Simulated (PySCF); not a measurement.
# Telling isomers of C$_{5}$H$_{9}$OPSi apart by NMR

- geometry: GFN2-xTB
- shieldings: GIAO PBE0/pcSseg-1
- code: PySCF
- one computed conformer, isolated molecule, non-relativistic, one averaged value for each set of equivalent atoms

Chemical shifts δ = σref − σ; 1H and 13C against TMS, all at this level. Splittings of carbon signals by F and P are missing where no couplings were computed. Where no couplings were computed, multiplicities follow the n + 1 count of equivalent neighbours, and m marks all less simple cases (inequivalent or close neighbours, rings, F or P nearby). Shifts are as computed. Against solution values, carbons near 30 ppm lie about +3 ppm off and those near 130 ppm about +5 ppm. Of 1309 compounds with measured shifts, 239 miss one by over three times the rms of a fit or turn the order of signals round; such compounds aren't used in these exercises.

(1) Tabulate the signals of `C=CO[Si@@H](P)C#CC`, `CC(=O)C#C[Si@@H](C)P`, `CC1=C[P@@H](=O)C([SiH3])=C1`, `CP([SiH3])c1ccco1`, `Cc1ccoc1[SiH2]P` and their relative energies.

(2) What is the quickest way to tell C=CO[Si@@H](P)C#CC from CC(=O)C#C[Si@@H](C)P?

(3) What is the quickest way to tell CC1=C[P@@H](=O)C([SiH3])=C1 from Cc1ccoc1[SiH2]P?

(4) What is the quickest way to tell CC(=O)C#C[Si@@H](C)P from CP([SiH3])c1ccco1?

Answers

(1) 
```json
{"SMILES": "C=CO[Si@@H](P)C#CC", "carbon types": "2×C 1×CH 1×CH2 1×CH3", "δC": "152.3, 116.2, 100.8, 85.2, 5.9", "δH": "6.66 (m, 1H), 5.76 (m, 1H), 4.86 (m, 1H), 4.53 (m, 1H), 2.09 (s, 3H), 1.12 (m, 2H)", "E rel. (kcal/mol)": "16.2"}
{"SMILES": "CC(=O)C#C[Si@@H](C)P", "carbon types": "3×C 2×CH3", "δC": "187.2, 111.5, 101.8, 36.6, -1.6", "δH": "4.78 (m, 1H), 2.34 (s, 3H), 1.38 (m, 2H), 0.48 (m, 3H)", "E rel. (kcal/mol)": "17.7"}
{"SMILES": "CC1=C[P@@H](=O)C([SiH3])=C1", "carbon types": "2×C 2×CH 1×CH3", "δC": "159.8, 159.7, 145.5, 135.5, 21.7", "δH": "7.64 (m, 1H), 7.00 (m, 1H), 6.31 (m, 1H), 4.43 (m, 3H), 2.10 (s, 3H)", "E rel. (kcal/mol)": "6.9"}
{"SMILES": "CP([SiH3])c1ccco1", "carbon types": "1×C 3×CH 1×CH3", "δC": "161.0, 150.4, 118.1, 118.0, 7.4", "δH": "7.66 (m, 1H), 6.65 (m, 1H), 6.50 (m, 1H), 4.00 (m, 3H), 1.52 (m, 3H)", "E rel. (kcal/mol)": "5.8"}
{"SMILES": "Cc1ccoc1[SiH2]P", "carbon types": "2×C 2×CH 1×CH3", "δC": "153.6, 147.9, 143.1, 120.0, 13.8", "δH": "7.69 (m, 1H), 6.60 (m, 1H), 5.10 (m, 2H), 2.55 (s, 3H), 1.17 (m, 2H)", "E rel. (kcal/mol)": "0.0"}
```

Energies are electronic energies at PBE0/pcSseg-1 on these geometries, without zero-point or thermal terms, each for the one conformer computed, which needn't be the lowest.

(2) Both give the same number of carbon signals, but DEPT or the intensities differ. The first has an alkene carbon bearing oxygen (CH) at 152.3 ppm, the second a carbonyl carbon of an ynone (C) at 187.2 ppm. In the proton spectra the most deshielded non-exchanging signals are 6.66 (m, 1H) and 4.78 (m, 1H).

(3) Both give the same number of carbon signals, with the same numbers of each carbon type, so the positions decide. The first has an alkene CH at 135.5 ppm, the second an aromatic CH at 120.0 ppm. Their most deshielded carbons lie at 159.8 and 153.6 ppm.

(4) Both give the same number of carbon signals, but DEPT or the intensities differ. The first has an alkyne carbon (C) at 101.8 ppm, the second an aromatic CH next to the ring oxygen at 150.4 ppm. Their most deshielded carbons lie at 187.2 and 161.0 ppm. In the proton spectra the most deshielded non-exchanging signals are 4.78 (m, 1H) and 7.66 (m, 1H).

Cost: 5 timed runs behind this (PBE0/pcSseg-1 NMR shielding; inputs of 17 atoms) needed 26 to 93 s of wall time each (median 62 s), on one thread of Arm Neoverse N1 or Arm Neoverse V2 (where recorded). Some hosts were shared, so the times are rough.
